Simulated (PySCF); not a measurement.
Isomers of C3H5FSSi, one GFN2-xTB conformer each. Single-point energies are computed at PBE0/pcSseg-1 (PySCF, gas phase, no added dispersion term), electronic only.

Question: Rank them by PBE0/pcSseg-1 energy, lowest first (kJ/mol).
A. `[F:1][CH2:2][SiH2:3][CH:4]=[C:5]=[S:6]` with F1–C2–Si3–C4 55°, C2–Si3–C4–C5 158°
B. `[F:1][CH2:2][C:3]([SiH3:4])=[C:5]=[S:6]` with F1–C2–C3–Si4 40°
C. `[F:1][CH2:2][C:3]1=[CH:4][SiH2:5][S:6]1` with F1–C2–C3–C4 0°
D. `[F:1][C@@H:2]1[SiH2:3][CH:4]=[CH:5][S:6]1` with F1–C2–Si3–C4 -109°, C2–Si3–C4–C5 -6°, C4–C5–S6–C2 7°, F1–C2–S6–C5 110°
E. `F[Si@@H]1CC=CS1`
F. `F[C@@H]1SC([SiH2]1)=C`
G. `[CH:1]#[C:2][Si@@H:3]([F:4])[S:5][CH3:6]` with C2–Si3–S5–C6 -66°
H. `F[Si@H]1C=CSC1`

Answer: E (0.0), H (60.0), G (146.7), C (266.3), D (286.8), F (338.5), A (343.7), B (351.3).

As drawn, the lowest has an Si–F bond, which the highest lacks; the highest has cumulated double bonds and a C=S bond, which the lowest lacks. Neighbours about 10 kJ/mol apart or less (C=C1[SiH2][C@H](F)S1 and FC[SiH2]C=C=S; FC[SiH2]C=C=S and FCC([SiH3])=C=S) can change places with a better method, another conformer or zero-point energy. GFN2-xTB itself gives, in the same order: 0.0, 88.4, 153.5, 214.3, 263.9, 316.1, 321.6, 285.3. Both levels put the same isomer lowest; measured from each level's own lowest isomer, the values differ by up to 66.0 kJ/mol (FCC([SiH3])=C=S: 285.3 against 351.3).

Q: Which frontier levels, dipoles and rotational constants go with these structures?

A: 
```csv
SMILES,"HOMO (eV, PBE0/pcSseg-1)",LUMO (eV),dipole (D),"A, B, C (MHz)"
F[Si@@H]1CC=CS1,-6.62,-0.04,2.53,"3570, 2251, 1548"
F[Si@H]1C=CSC1,-6.54,-0.78,1.24,"4654, 1764, 1422"
C#C[Si@@H](F)SC,-7.20,-0.73,1.86,"2969, 1667, 1392"
FCC1=C[SiH2]S1,-6.46,-0.78,1.54,"4899, 1503, 1175"
F[C@@H]1[SiH2]C=CS1,-6.67,-0.71,2.13,"2850, 2730, 1566"
C=C1[SiH2][C@H](F)S1,-6.63,-0.87,2.44,"3524, 2093, 1441"
FC[SiH2]C=C=S,-6.76,-2.12,1.74,"7849, 802.0, 749.7"
FCC([SiH3])=C=S,-6.71,-2.30,0.96,"3496, 1266, 966.1"
```

Cost: 8 timed runs behind this (PBE0/pcSseg-1 NMR shielding; inputs of 11 atoms) took 7.7 to 37 s of wall time each (median 29 s), on one thread of AMD EPYC 9R45 or Arm Neoverse N1. The hosts were shared with other jobs, which can slow a run.
